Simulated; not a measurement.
Reaction (ligand exchange at the Si–N bond): `C[SiH2][SiH](N)Cl` + HCl → `C[SiH2][SiH](Cl)Cl` + NH₃

Isolated molecules relaxed with PBE0-D4/def2-TZVP; ΔE leaves out vibrations. CBS: MP2 limit from def2 TZ/QZ plus the TZ coupled-cluster correction, frozen cores. This one scheme is used for every species. DFT in def2-TZVPP. B3LYP here is the variant with VWN-RPA as its local correlation; programs differ in this. Each species was taken in one conformer, which may not be the lowest.

```tsv
level	ΔE (kJ/mol)
B3LYP-D4	-39.4
CAM-B3LYP	-34.6
```

Problem. What does CCSD(T)/CBS give? (An estimate is asked.)

Solution. The program gave: -40.2 kJ/mol. The listed levels differ from it by 0.8, 5.6 kJ/mol.

Largest T1 diagnostic among the species: 0.011.

At CCSD(T), def2-SVP lies +5.1 kJ/mol from the extrapolated value and def2-TZVPP +3.8 kJ/mol. Leaving LDA and LC-ωPBE aside and taking each functional with its dispersion term where it has one, the values, not all of them listed here, spread over 8.1 kJ/mol, from B97M-V to CAM-B3LYP-D4. LDA lies +8.7 kJ/mol from PBE without D4.

CCSD(T)/CBS has its own doubt, a few kJ/mol and more with outer-core shells, so smaller differences from it don't rank the levels.

Wall times of runs on species here (2 to 13 atoms): PBE0-D4/def2-TZVPP single point (4 runs), 0.2 to 6.5 s each; PBE0-D4/def2-TZVP vibrational analysis (4 runs), 1.5 s to 3.4 min each. They ran on 2 to 4 threads of AMD EPYC 7B13 or AMD EPYC 7R13 (where recorded). Some hosts were shared, so the times are rough. The program was a development build.
